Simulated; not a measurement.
Reactions of ClH$_{7}$N$_{2}$SSi$_{2}$, SMILES `N[SiH2]S[SiH](N)Cl`.

Computed with an electronic-structure code on PBE0-D4/def2-TZVP structures; ΔE is electronic, products minus reactants. CCSD(T)/CBS adds triple-zeta CCSD(T) − MP2 to the extrapolated MP2 energy (def2 sets, frozen cores). This one scheme is used for every species, atoms too. DFT in def2-TZVPP. No spin–orbit coupling; open shells (•) take unrestricted orbitals. Spin–orbit coupling would lower the free atoms: a little for Cl, S, Si. For Br, Se outer-core shells are correlated without core-valence functions, so the limit isn't a true one: a few kJ/mol of doubt a bond, and 10 to 20 or more in all where bonds break to atoms. Scalar relativity is left out up to krypton. Each species was taken in one conformer, which may not be the lowest.

```tsv
reaction	r2SCAN-D4 (kJ/mol)	PBE-D4 (kJ/mol)	CCSD/CBS(def2) (kJ/mol)	HF/CBS(def2) (kJ/mol)
`N[SiH2]S[SiH](N)Cl` → `N[SiH](S)Cl` + `N[SiH]`	248	230	229	212
`N[SiH2]S[SiH](N)Cl` → Cl• + 7 H• + 2 N• + S• + 2 Si•	4373	4421	4318	3088
`N[SiH2]S[SiH](N)Cl` + HBr → `N[SiH](Cl)Br` + `N[SiH2]S`	-15	-11	-23	-40
`N[SiH2]S[SiH](N)Cl` + `[SiH3][SeH]` → `N[SiH2][Se][SiH3]` + `N[SiH](S)Cl`	1	1	-2	-5
`N[SiH2]S[SiH](N)Cl` → Cl• + `N[SiH]S[SiH2]N`•	469	467	475	367
`N[SiH2]S[SiH](N)Cl` + `CCO` → `CCO[SiH2]N` + `N[SiH](S)Cl`	-29	-19	-38	-60
`N[SiH2]S[SiH](N)Cl` + CH₃SH → `CS[SiH](N)Cl` + `N[SiH2]S`	15	16	11	5
`N[SiH2]S[SiH](N)Cl` + `CCN` → `NCC[SiH2]N` + `N[SiH](S)Cl`	90	90	82	77
`N[SiH2]S[SiH](N)Cl` + H₂ → `N[SiH2]S[SiH2]N` + HCl	97	92	86	72
```

(1) Give the CCSD(T)/CBS values in the same order. (Best estimate.)

Largest T1 diagnostic: 0.015, for `N[SiH]`.

Results:

(1) The program gave: 234, 4388, -18, -1, 484, -33, 13, 85, 91 kJ/mol.

Wall times of runs on species here (2 to 15 atoms): PBE-D4/def2-TZVPP single point (18 runs), 0.1 to 6 s each on 2 to 4 threads, plus one NVIDIA H100 GPU for 3 of the runs; PBE0-D4/def2-TZVP vibrational analysis (12 runs), 0.15 s to 2.6 min each on 2 to 4 threads. They ran on various AMD EPYC, Arm Neoverse and Intel Xeon processors (where recorded). Some hosts and some GPUs were shared, and the program was a development build.
